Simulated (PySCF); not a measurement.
# Peak assignment

Geometry:
| atom | x (Å) | y (Å) | z (Å) |
| --- | --- | --- | --- |
| Zr1 | 0.236 | 0.286 | -1.586 |
| C2 | 2.027 | -1.625 | 0.730 |
| C3 | 0.962 | -0.581 | 0.637 |
| C4 | -0.437 | -0.806 | 0.538 |
| C5 | -1.113 | 0.444 | 0.496 |
| C6 | -2.590 | 0.654 | 0.405 |
| C7 | -0.116 | 1.453 | 0.566 |
| C8 | 1.152 | 0.827 | 0.649 |
| H9 | 2.967 | -1.278 | 0.279 |
| H10 | 2.226 | -1.870 | 1.786 |
| H11 | 1.726 | -2.553 | 0.224 |
| H12 | -0.918 | -1.782 | 0.486 |
| H13 | -3.028 | 0.717 | 1.414 |
| H14 | -2.829 | 1.587 | -0.125 |
| H15 | -3.080 | -0.176 | -0.121 |
| H16 | -0.300 | 2.526 | 0.535 |
| H17 | 2.117 | 1.333 | 0.689 |
| Cl18 | 2.472 | 0.279 | -2.348 |
| Cl19 | -0.808 | 2.162 | -2.568 |
| Cl20 | -0.803 | -1.583 | -2.588 |

[PySCF 2.14.0 with density-fitted response routines: NMR shieldings at KT2/pcSseg-1 (def2-TZVP on Zr)/GIAO; PBE0-D3(BJ)/def2-SVP structure; a single conformation; gas phase; averaged over atoms made equivalent by symmetry, fast rotation or ring inversion; scalar relativity only through the core potential]

Scale: ¹³C and ¹H vs TMS (reference shieldings calculated alike).

**Question.** Assign these signals to the numbered atoms. ¹³C{¹H} NMR (computed): δ 126.5, 112.4, 112.3, 18.3.

**Answer.** 
126.5 → C3/C5, carbon bonded to 3 C, Zr
112.4 → C4, carbon bonded to 2 C, Zr, H
112.3 → C7/C8, carbon bonded to 2 C, Zr, H
18.3 → C2/C6, carbon bonded to C, 3 H

C4 and C7/C8 lie closer than the usual error of such a calculation, so a measured spectrum could show them in the other order.

**Question.** Assign these signals to the numbered atoms. ¹H NMR (300 MHz, computed): δ 6.22 (s, 2H), 6.12 (s, 1H), 2.31 (s, 6H).

**Answer.** 
6.22 → H16/H17, hydrogen on a carbon bonded to 2 C, Zr
6.12 → H12, hydrogen on a carbon bonded to 2 C, Zr
2.31 → H9/H10/H11/H13/H14/H15, hydrogen on a carbon bonded to C

H16/H17 and H12 lie closer than the usual error of such a calculation, so a measured spectrum could show them in the other order.

Zr is described by an effective core potential, so it has no shielding of its own here; spin–orbit effects on the atoms bonded to it, which can be large, are absent, and the values of these neighbours are rough. Shifts are as computed, not scaled to solution data. Of 1309 compounds with measured shifts, 239 miss one by over three times the rms of a fit or turn the order of signals round; such compounds aren't used in these exercises. The averaged Cl atoms aren't alike in the static structure (σ from 459 to 487 ppm); the average presumes fast exchange among these sites. Multiplicities follow the n + 1 count of equivalent neighbours, as no J values were calculated; m marks all less simple cases, F and P coupling included.

Cost: the KT2/pcSseg-1 Zr:def2-TZVP NMR shielding run behind this (20 atoms in its input) took 4.1 min (wall time) on one thread of Arm Neoverse N1, with a peak memory of 1.4 GiB. The host was shared with other jobs, which can slow a run.
